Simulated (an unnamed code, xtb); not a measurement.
Molecule: H4O2, net charge 1, doublet state. It need not be the lowest isomer of its formula. SMILES: [OH3+].[OH]
Geometry from a B3LYP-D3(BJ)/def2-TZVP (unnamed code) optimisation:
```
O
H 1 0.9738
H 1 0.9746 2 111.55
H 1 1.0721 2 116.19 3 134.12
O 4 1.4272 1 172.49 2 -161.19
H 5 0.9847 4 121.81 1 -144.09
```
Charge +1, spin multiplicity 2.

Harmonic wavenumbers from GFN2-xTB (xtb, at its own minimum), cm⁻¹: 162, 273, 359, 388, 520, 1078, 1315, 1374, 2267, 3364, 3403, 3445.

Give the harmonic wavenumbers at B3LYP-D3(BJ)/def2-TZVP (unnamed code, finite differences of forces, unscaled).

118, 380, 405, 489, 609, 964, 1605, 1678, 2149, 3598, 3666, 3742 cm⁻¹. Zero-point energy 27.7 kcal/mol.

From these and the geometry, give the ideal-gas thermochemistry at 298.15 K and 1 atm (rigid rotor, harmonic oscillator).

Point group C1, rotational symmetry number 1. Rotational constants 239.5, 8.566, 8.355 GHz. S(trans) 36.68, S(rot) 20.47, S(vib) 6.35, S(elec, spin only) 1.38, S 64.9 cal/(mol K). H(298) - H(0) 3.48 kcal/mol; G - E(el) 11.9 kcal/mol.
